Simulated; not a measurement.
Results of a calculation; reference values are marked as such.
Charge is removed step by step from the 7p level of neutral livermorium, starting from [Rn] 5f14 6d10 7s2 7p4. Level of theory: scalar-relativistic Kohn-Sham, BLYP, spin-unpolarised, spherical densities, finite nucleus; Fermi nuclear charge, rms radius 6.12 fm (estimated from 0.836 A^(1/3) + 0.57 fm) (a radial shooting solver on a logarithmic mesh with Libxc functionals).

removed (e)  E - E(0) (eV)  eigenvalue (eV)  E minus straight line (eV)
0                    0.000           -5.077                       0.000
0.125                0.684           -5.882                      -0.369
0.25                 1.470           -6.704                      -0.637
0.375                2.360           -7.542                      -0.801
0.5                  3.355           -8.396                      -0.860
0.625                4.457           -9.264                      -0.810
0.75                 5.669          -10.146                      -0.652
0.875                6.993          -11.042                      -0.382
1                    8.428          -11.951                       0.000

Removing the whole electron costs 8.428 eV by Delta-SCF, against 5.077 eV from minus the eigenvalue at the starting occupation. Slater's transition state (half an electron removed) gives 8.396 eV. Integrating minus the eigenvalue over the occupation (Janak's theorem) gives 8.435 eV. In this scalar-relativistic scheme the density is built from large components alone, so the theorem holds only approximately. The mean slope of the eigenvalue, de/dn, is 6.87 eV per electron.

Cost: 9 timed runs behind this took 0.19 to 0.21 s of wall time each (median 0.2 s), on one thread (processor not recorded).
